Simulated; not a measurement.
Question: Species: Cm III. Configuration: [Rn] 5f8. All-electron calculation, Dirac Kohn-Sham, BLYP, spin-unpolarised, spherical densities, point nucleus; open shells fill j = l - 1/2 first. Program: a radial shooting solver on a logarithmic mesh with Libxc functionals. Some entries of the table are withheld. Estimate them.

orbital  occ.  eigenvalue (eV)  <r> (bohr)  <r^2> (bohr^2)
1s1/2       2        -128661.6     0.01278       0.0002309
2s1/2       2        -24432.64     0.05281        0.003379
2p1/2       2        -23582.40     0.04253             (1)
2p3/2       4        -18836.58     0.05333             (2)
3s1/2       2        -6259.176      0.1378         0.02191
3p1/2       2        -5874.486      0.1292         0.01961
3p3/2       4        -4768.600      0.1486         0.02568
3d3/2       4        -4173.456      0.1278         0.01916
3d5/2       6        -3954.945      0.1334         0.02076
4s1/2       2        -1642.491      0.2984          0.1007
4p1/2       2        -1467.371      0.2961         0.09996
4p3/2       4        -1172.857      0.3337          0.1265
4d3/2       4        -898.4311      0.3287             (3)
4d5/2       6        -845.1512      0.3397             (4)
4f5/2       6        -483.7464      0.3251          0.1233
4f7/2       8        -469.3636      0.3304          0.1272
5s1/2       2        -380.4870      0.6136          0.4212
5p1/2       2        -310.4213      0.6353          0.4535
5p3/2       4        -237.1125      0.7156          0.5750
5d3/2       4        -135.3263      0.7917          0.7123
5d5/2       6        -124.4412      0.8198          0.7639
6s1/2       2         -65.8726       1.360           2.068
6p1/2       2         -45.5614       1.522           2.609
6p3/2       4         -34.1844       1.783           3.583
5f5/2       6         -16.9895       1.263           1.988
5f7/2       2         -15.6875       1.311           2.156

Answer: 
(1) 2p1/2 <r^2> (bohr^2): 0.002308
(2) 2p3/2 <r^2> (bohr^2): 0.003469
(3) 4d3/2 <r^2> (bohr^2): 0.1245
(4) 4d5/2 <r^2> (bohr^2): 0.1327

The calculation behind this took 0.28 s of wall time on one thread (processor not recorded).
